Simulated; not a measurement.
Consider the isomerisation: `C=NBC[SiH3]` → `C=C([SiH3])BN`.

Calculated with an electronic-structure code (gas phase, PBE0-D4/def2-TZVP geometries, no zero-point term in ΔE). CBS: MP2 limit from def2 TZ/QZ plus the TZ coupled-cluster correction, frozen cores. Functionals use def2-TZVPP. Each species was taken in one conformer, which may not be the lowest.

CCSD(T)/CBS gives -56.3 kJ/mol.

Problem. Another level gave -51.9 kJ/mol. Which?
A. BLYP/def2-TZVPP
B. LDA (SPW92)/def2-TZVPP
C. HF/def2-TZVPP
D. PBE-QIDH/def2-TZVPP

Solution. D. PBE-QIDH -51.9, LDA (SPW92) -38.8, BLYP -33.6, HF/def2-TZVPP -56.8 kJ/mol.

Largest T1 diagnostic among the species: 0.014.

The D4 term adds −4.1 kJ/mol with B3LYP and −2.0 kJ/mol with PBE0; it sums over pairs of atoms, weighted by their polarisabilities, and B3LYP, whose exchange is more repulsive, gets the larger term. From r2SCAN to r2SCAN0 (25 % exact exchange), in def2-TZVPP and without D4, ΔE moves by −6.0 kJ/mol. Leaving LDA and LC-ωPBE aside and taking each functional with its dispersion term where it has one, the values, not all of them listed here, spread over 16.4 kJ/mol, from BHLYP-D4 to PBE-D4. LDA lies −4.0 kJ/mol from PBE without D4.

B3LYP here is the variant with VWN-RPA as its local correlation; programs differ in this.

CCSD(T)/CBS has its own doubt, a few kJ/mol and more with outer-core shells, so smaller differences from it don't rank the levels.

Wall-clock times of runs on species here (13 atoms): PBE-D4/def2-TZVPP single point (2 runs), 2.5 to 2.8 s each; PBE0-D4/def2-TZVPP single point (2 runs), 2.9 to 3.3 s each; PBE0-D4/def2-TZVP relaxation (2 runs), 30 to 46 s each; PBE0-D4/def2-TZVP vibrational analysis (2 runs), 2.7 to 3.3 min each. They ran on 4 threads of Arm Neoverse V1 (where recorded). Some hosts were shared, and the program was a development build.
